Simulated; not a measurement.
Values are calculated unless marked as measured or tabulated.
Spin polarisation of the 5f10 shell in Cf2+. Start: [Rn] 5f(up 5, down 5); electrons of 5f are moved from spin down to spin up, other shells keep equal spins. Level of theory: scalar-relativistic Kohn-Sham, SCAN, spin-polarised, spherical densities, finite nucleus; meta-GGA in the generalised Kohn-Sham scheme; Fermi nuclear charge, rms radius of each element as measured or else 0.836 A^(1/3) + 0.57 fm (a radial shooting solver on a logarithmic mesh with Libxc functionals).

| moment (Bohr magnetons) | E - E(0) (eV) | e(5f up) (eV) | e(5f down) (eV) | 6p down minus up (eV) | 6s down minus up (eV) | 5d down minus up (eV) |
|---|---|---|---|---|---|---|
| 0 | 0.000 | -18.349 | -18.349 | 0.000 | 0.000 | 0.000 |
| 1 | -0.139 | -18.616 | -18.061 | 0.334 | 0.256 | 0.624 |
| 2 | -0.553 | -18.866 | -17.747 | 0.661 | 0.522 | 1.254 |
| 3 | -1.258 | -19.101 | -17.397 | 0.967 | 0.797 | 1.897 |
| 4 | -2.263 | -19.318 | -16.997 | 1.231 | 1.073 | 2.555 |

At moment 4 the spin-polarisation energy is -2.263 eV and the 5f exchange splitting 2.322 eV, that is 0.580 eV per Bohr magneton; E = -I m^2/4 would give I = 0.566 eV.

Timing: 5 timed runs behind this took 0.3 to 0.31 s of wall time each (median 0.3 s), on one thread (processor not recorded).
